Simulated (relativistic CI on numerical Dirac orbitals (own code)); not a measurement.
What each ingredient does to the levels of Fl⁵⁹⁺

Base calculation: Dirac-Coulomb-Breit CI, separate exchange-only KLI orbitals for each configuration, a model potential for QED, unscaled Slater integrals.

CI space (outside the closed core [Ar] 3d10): 4s²4p⁶4d¹⁰4f⁹, 4s²4p⁶4d⁹4f¹⁰, 4s²4p⁵4d¹⁰4f¹⁰, 4s²4p⁶4d¹⁰4f⁷5s², 4s4p⁶4d¹⁰4f¹⁰, 4p⁶4d¹⁰4f¹¹, 4p⁶4d¹⁰4f¹⁰5s, 4p⁶4d¹⁰4f⁹5s². Levels of other configurations are missing.

Variants: (1) valence Slater integrals scaled by 0.9; (2) only the first configuration; (3) one mean potential for all configurations. Shifts of the energy above 4s²4p⁶4d¹⁰4f⁹ ⁴I°15/2, in cm⁻¹, for the lowest level and the first level of each name with at least 55 % of one term (blank where a level changes its place among those of its configuration and J or its character, or is not in the variant):

| Level | Base | Δ(1) | Δ(2) | Δ(3) |
| --- | --- | --- | --- | --- |
| 4s²4p⁶4d¹⁰4f⁹ ⁴I°15/2 | 0 | 0 | 0 | 0 |
| 4s²4p⁶4d¹⁰4f⁹ ²P°1/2 | 641064 | -25342 | +4918 | -94 |
| 4s²4p⁶4d¹⁰4f⁹ ⁴M°19/2 | 728204 | -2306 | -290 | +226 |
| 4s²4p⁶4d¹⁰4f⁹ ⁴P°1/2 | 755350 | -2790 | +772 | +188 |

At this charge energies of transitions that change n are usually good to better than 1 %, and those within a shell (Δn = 0) to a few per cent.

Ionisation energy from the two ground configurations alone: base 3734.89 eV.

LS names give the leading component of a level, which can be under half, so a name can repeat, a term be missing and a line seem to break the LS rules.

Cost: 4 timed runs behind this needed 0.28 to 2.4 s of wall time each, on one thread (processor not recorded).
